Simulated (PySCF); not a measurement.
Two species compared at the same levels of theory.

First species: OsCp(CO)2(GeH3), C₇H₈GeO₂Os (singlet state).
Structure used (PBE0-D3(BJ)/def2-SVP), in Å, numbered top down from 1:
```xyz
19
C7H8GeO2Os angstrom
Os     0.1806    0.3674   -0.3927
C     -0.9894    0.4949    1.5681
C      0.0365    1.4974    1.5879
C      1.2955    0.8413    1.5460
C      1.0583   -0.5732    1.5006
C     -0.3508   -0.7780    1.5214
H     -2.0626    0.6701    1.6101
H     -0.1239    2.5729    1.6404
H      2.2703    1.3256    1.5622
H      1.8172   -1.3531    1.4816
H     -0.8551   -1.7434    1.5071
C      1.5837    0.2540   -1.6311
O      2.4760    0.1815   -2.3542
C     -0.7600    1.5017   -1.5507
O     -1.3557    2.2189   -2.2253
Ge    -0.8796   -1.5269   -1.6256
H     -2.3604   -1.7039   -1.2009
H     -0.1713   -2.8664   -1.2954
H     -0.8719   -1.3877   -3.1651
```

Second species: butyl propanoate, C7H14O2.
Bonds: C1–C2, C2–C3, C3–C4, C4–O5, O5–C6, C6–O7 (double), C6–C8, C8–C9. Hydrogens: H10, H11, H12 on C1; H13, H14 on C2; H15, H16 on C3; H17, H18 on C4; H19, H20 on C8; H21, H22, H23 on C9.

Levels: CAM-B3LYP/def2-SVPD for HOMO energy, LUMO energy, HOMO–LUMO gap and static isotropic polarisability; TDDFT CAM-B3LYP/def2-SVPD for lowest singlet excitation; TDA CAM-B3LYP/def2-SVPD for lowest triplet excitation (Tamm–Dancoff). Geometries: PBE0-D3(BJ)/def2-SVP. Each species is one conformer at its optimised geometry, gas phase (atoms past krypton carry core potentials, spin–orbit coupling is left out); the electronic structure was computed with PySCF and density fitting.

Values for the first species:

* HOMO energy: -8.01 eV
* LUMO energy: 0.21 eV
* HOMO–LUMO gap: 8.22 eV
* Lowest singlet excitation: 4.52 eV
* Lowest triplet excitation (Tamm–Dancoff): 4.29 eV
* Static isotropic polarisability: 147.3 au

Problem. Estimate the same properties for the second species, and the change in each.

Solution. 
```json
{"property": "HOMO energy", "first": "-8.01 eV", "second": "-9.47 eV", "second less first": "-1.46 eV"}
{"property": "LUMO energy", "first": "0.21 eV", "second": "1.27 eV", "second less first": "+1.06 eV"}
{"property": "HOMO–LUMO gap", "first": "8.22 eV", "second": "10.74 eV", "second less first": "+2.52 eV"}
{"property": "lowest singlet excitation", "first": "4.52 eV", "second": "6.00 eV", "second less first": "+1.48 eV"}
{"property": "lowest triplet excitation (Tamm–Dancoff)", "first": "4.29 eV", "second": "5.48 eV", "second less first": "+1.19 eV"}
{"property": "static isotropic polarisability", "first": "147.3 au", "second": "93.0 au", "second less first": "-54.3 au"}
```

On the first: The polarisability is 21.82 Å³ as a volume (1 au = 0.148185 Å³). No computed singlet falls in the visible range (750 to 380 nm, 1.65 to 3.26 eV); S1 lies 1.26 eV above its blue end. Atoms past krypton carry effective core potentials; spin–orbit coupling is left out.

On the second: The polarisability is 13.79 Å³ as a volume (1 au = 0.148185 Å³), or 1.29 au for each of the 72 electrons. In wavenumbers S1 is 48400 cm⁻¹ (1 eV = 8065.54 cm⁻¹).

Timing: of two timed runs behind this (TDDFT CAM-B3LYP/def2-SVPD; inputs of 19 to 23 atoms), the shorter took 4.5 min of wall time and the longer 9.7 min, on one thread of Arm Neoverse V1 (where recorded). Some hosts were shared with other jobs.
